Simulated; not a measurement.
Reactions of C$_{3}$H$_{7}$B$_{2}$Cl, SMILES `BC(C)=C(B)Cl`.

Program: an electronic-structure code. Geometries: PBE0-D4/def2-TZVP. ΔE: electronic, gas phase. CBS: MP2 limit from def2 TZ/QZ plus the TZ coupled-cluster correction, frozen cores. This one scheme is used for every species. Double bonds are as drawn, so ΔE can hold a change between cis and trans. DFT in def2-TZVPP. B3LYP here is the variant with VWN-RPA as its local correlation; programs differ in this. For As outer-core shells are correlated without core-valence functions, which leaves a few kJ/mol of doubt a bond. Scalar relativity is left out up to krypton. Each species was taken in one conformer, which may not be the lowest. Close contacts that the SMILES don't draw, and that count in the energies: Cl···B 2.23 Å in `B/C(C)=C(/B)Cl`.

```
                                                               reaction  r2SCAN-D4 (eV)  B3LYP-D4 (eV)  PBE-D4 (eV)  PBE0-D4 (eV)  CCSD(T)/CBS(def2) (eV)
                `B/C(C)=C(/B)Cl` + `C=CNC` → `BN(C)C=C` + `B/C(C)=C/Cl`           -1.43          -1.51        -1.36         -1.42                   -1.61
                `B/C(C)=C(/B)Cl` + `CC(C)N` → `BNC(C)C` + `B/C(C)=C/Cl`           -1.44          -1.53        -1.39         -1.43                   -1.53
                `B/C(C)=C(/B)Cl` + `CC(N)F` → `BNC(C)F` + `B/C(C)=C/Cl`           -1.25          -1.34        -1.19         -1.25                   -1.37
`B/C(C)=C(/B)Cl` + `C[SiH2][SiH2]S` → `BS[SiH2][SiH2]C` + `B/C(C)=C/Cl`           -0.81          -0.85        -0.77         -0.81                   -0.90
                       `B/C(C)=C(/B)Cl` + CH₃OH → `BOC` + `B/C(C)=C/Cl`           -1.39          -1.48        -1.30         -1.34                   -1.48
   `B/C(C)=C(/B)Cl` + `[SiH3]C[AsH2]` → `B[AsH]C[SiH3]` + `B/C(C)=C/Cl`           -0.07          -0.09        -0.03         -0.07                   -0.20
```

Largest T1 diagnostic: 0.014, for `BS[SiH2][SiH2]C`.

Wall-clock times of runs on species here (6 to 15 atoms): PBE-D4/def2-TZVPP single point (14 runs), 0.9 to 3.7 s each; PBE0-D4/def2-TZVPP single point (14 runs), 1 to 5.5 s each; B3LYP-D4/def2-TZVPP single point (14 runs), 1.2 to 8 s each; PBE0-D4/def2-TZVP relaxation (14 runs), 6 s to 2.7 min each; CCSD(T)/def2-TZVPP single point (14 runs), 6.5 s to 15 min each; PBE0-D4/def2-TZVP vibrational analysis (10 runs), 28 s to 3.5 min each. They ran on 2 to 4 threads of various AMD EPYC, Arm Neoverse and Intel Xeon processors (where recorded). Some hosts were shared, so the times are rough. The program was a development build.
